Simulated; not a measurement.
Values are calculated unless marked as measured or tabulated.
Q: Coulomb parameter of the 4d shell of the rhodium ion Rh2+ in the model configuration [Kr] 4d6 5p1, as a second difference U = [E(n + 1) + E(n - 1) - 2 E(n)] / (1)^2 with all orbitals relaxed. "Bare": the charge of the atom changes with n. "Screened": the 5p shell takes up the change at fixed total charge, which measures U(4d,4d) + U(5p,5p) - 2 U(4d,5p). Level of theory: scalar-relativistic Kohn-Sham, PBEsol, spin-unpolarised, spherical densities, finite nucleus; Fermi nuclear charge, rms radius 4.4945 fm (a radial shooting solver on a logarithmic mesh with Libxc functionals). Estimate both.

A: U(bare) = 13.317 eV, U(screened by 5p) = 2.902 eV, against the Slater integral F0(4d,4d) = 17.767 eV with frozen orbitals.

Time and hardware: 5 timed runs behind this took 0.11 to 0.13 s of wall time each (median 0.11 s), on one thread (processor not recorded).
